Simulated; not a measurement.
Values are calculated unless marked as measured or tabulated.
Isoelectronic series with 38 electrons, all held in the configuration [Kr] 5s2, which need not be the ground one along the series. Code: a radial shooting solver on a logarithmic mesh with Libxc functionals. Model: Dirac Kohn-Sham, PBE, spin-unpolarised, spherical densities, finite nucleus; Fermi nuclear charge, rms radius of each element as measured or else 0.836 A^(1/3) + 0.57 fm. Total energies (hartree) and mean radii <r> (bohr):

ion,E (hartree),5s1/2,4p3/2
Sr,-3179.76593,4.333,1.579
Tc5+,-4279.42916,2.220,1.109
Cd10+,-5560.96455,1.614,0.8709
I15+,-7028.63196,1.286,0.7217
Ce20+,-8688.0388,1.074,0.6176
Eu25+,-10546.0181,0.9222,0.5402
Er30+,-12610.8613,0.8080,0.4802
Ta35+,-14892.4821,0.7180,0.4321
Pt40+,-17402.8123,0.6451,0.3927
Bi45+,-20156.2350,0.5844,0.3596
Ra50+,-23170.0196,0.5330,0.3315
Np55+,-26466.6336,0.4887,0.3073
Cf60+,-30072.3168,0.4499,0.2862
Lr65+,-34021.4044,0.4156,0.2676
Hs70+,-38359.4693,0.3848,0.2512
Og80+,-48446.5494,0.3313,0.2232

Run times: 16 timed runs behind this took 0.13 to 0.15 s of wall time each (median 0.14 s), on one thread (processor not recorded).
